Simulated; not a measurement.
Species: the rutherfordium ion Rf+. Configuration: [Rn] 5f14 6d1 7s1.75 7d0.25 (fractional occupations, a model configuration). Method: scalar-relativistic Kohn-Sham, XLYP, spin-polarised, spherical densities, point nucleus; open shells are filled with parallel spins first (spin-orbit coupling, left out, can overturn this in heavy ions); computed with a radial shooting solver on a logarithmic mesh with Libxc functionals.

Local quantities along the radius. ELF = 1/(1 + alpha^2) is the electron localisation function; alpha = (tau - tau_W)/tau_unif compares the Pauli kinetic energy density with that of the uniform gas (summed over spins). tau is taken from the large components.

```
   r/bohr * ELF (the largest magnitude, 1, reaches the edge; | marks zero)
  0.00115 |                                                      *
 0.001622 |                                                      *
 0.002288 |                                                      *
 0.003227 |                                                      *
 0.004588 |                                                     *
 0.006472 |                                                   *
 0.009129 |                                        *
  0.01288 |                     *
  0.01816 |                   *
  0.02583 |                                   *
  0.03643 |                                        *
  0.05139 |                         *
  0.07249 |                      *
   0.1023 |                                     *
   0.1442 |                       *
   0.2051 |                           *
   0.2893 |                                     *
   0.4081 |               *
   0.5756 |                                 *
    0.812 |                            *
    1.145 |                          *
    1.629 |                       *
    2.297 |            *
     3.24 |                   *
    4.571 |     *
    6.448 *
    9.095 |*
    12.93 *
    18.24 *
```

On this mesh the ELF has minima near r = 0.015, 0.061, 0.17, 0.41, 2.3 bohr, which separate the shells, and maxima near 0.036 (0.74), 0.10 (0.70), 0.29 (0.69), 0.69 (0.62), 1.4 (0.50), 3.2 (0.35).

Self-consistent cycle (total energy in hartree, residual of the potential): 1: -38515.43199, 2e+01; 2: -38528.59917, 1e+01; 3: -38528.59348, 2e+00; 4: -38527.65916, 2e-01; 5: -38527.69023, 3e-01; 6: -38527.70533, 6e-03; 7: -38527.70712, 3e-03; 8: -38527.70710, 2e-04; 9: -38527.70711, 2e-04; 10: -38527.70711, 4e-05; 11: -38527.70711, 1e-05; 12: -38527.70711, 2e-06; 13: -38527.70711, 5e-08; 14: -38527.70711, 2e-08; 15: -38527.70711, 1e-09.

Run time: the run behind this took 0.61 s on one thread of Arm Neoverse N1. The host was shared, so the time is rough.
